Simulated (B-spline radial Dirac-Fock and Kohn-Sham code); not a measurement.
# Auger decay of the L1 hole in Hs⁷⁺

System: the Hs⁷⁺ ion, configuration [Rn] 5f14 6d1 (predicted ground configuration).

Input of the calculation (task.json; shells as n, l, electrons):

```json
{"items": [{
  "Z": 108,
  "q": 7,
  "cfg": [[1, 0, 2], [2, 0, 2], [2, 1, 6], [3, 0, 2], [3, 1, 6], [3, 2, 10], [4, 0, 2], [4, 1, 6], [4, 2, 10], [4, 3, 14], [5, 0, 2], [5, 1, 6], [5, 2, 10], [5, 3, 14], [6, 0, 2], [6, 1, 6], [6, 2, 1]],
  "A": 269,
  "rrms": 5.9666,
  "do": ["binding", "quiet", "decay"],
  "holes": ["K", "L1", "L2", "L3", "M1", "M2", "M3", "M4", "M5", "N1", "N2", "N3", "N4", "N5", "N6", "N7"]
}]}
```

Run with: `python xray_run.py task.json out`

Model: a relativistic independent-particle model: LDA orbitals of the hole state, radiative multipoles to third order, Auger rates from the Coulomb interaction with a continuum orbital, Dirac-Fock energies. Program: an atomic code on a B-spline grid. Kinetic energies are configuration averages from the vacuum level; the two-hole energies are estimated from single-hole states.

| transition | kinetic energy (eV) | width (meV) | share (%) |
| --- | --- | --- | --- |
| L1-L2N6 | 32.27 | 191 | 1.3 |
| L1-L2N7 | 62.04 | 260 | 1.7 |
| L1-L3M1 | 206.5 | 1190 | 8.0 |
| L1-L2O1 | 255.7 | 110 | 0.7 |
| L1-L3M2 | 678.5 | 374 | 2.5 |
| L1-L3M3 | 2823.5 | 390 | 2.6 |
| L1-L3M4 | 3541.2 | 3170 | 21.3 |
| L1-L3M5 | 3931.8 | 3530 | 23.7 |
| L1-L3N1 | 6964.9 | 252 | 1.7 |
| L1-L3N2 | 7195.3 | 104 | 0.7 |
| L1-L3N3 | 7804.6 | 106 | 0.7 |
| L1-L3N4 | 8162.7 | 601 | 4.0 |
| L1-L3N5 | 8267.8 | 666 | 4.5 |
| L1-L3N6 | 8748.8 | 283 | 1.9 |
| L1-L3N7 | 8778.7 | 322 | 2.2 |
| L1-L3O4 | 9396.8 | 138 | 0.9 |
| L1-L3O5 | 9422.2 | 151 | 1.0 |
| L1-M1M1 | 15941.0 | 110 | 0.7 |
| L1-M1M2 | 16448.8 | 239 | 1.6 |
| L1-M1M3 | 18567.7 | 273 | 1.8 |
| L1-M1M4 | 19290.3 | 185 | 1.2 |
| L1-M1M5 | 19667.0 | 195 | 1.3 |
| L1-M2M5 | 20149.2 | 102 | 0.7 |
| L1-M4M5 | 22998.9 | 242 | 1.6 |

Coster-Kronig rates are the weakest part of this model and often come out 1.5 to 2.5 times too large. The listed channels hold 89 % of the non-radiative rate. Summed by principal shells, of 14.9 eV in all: LLM 58.2 %, LLN 18.7 %, LMM 9.9 %, LLO 5.7 %, LMN 4.7 %, LMO 1.2 %.
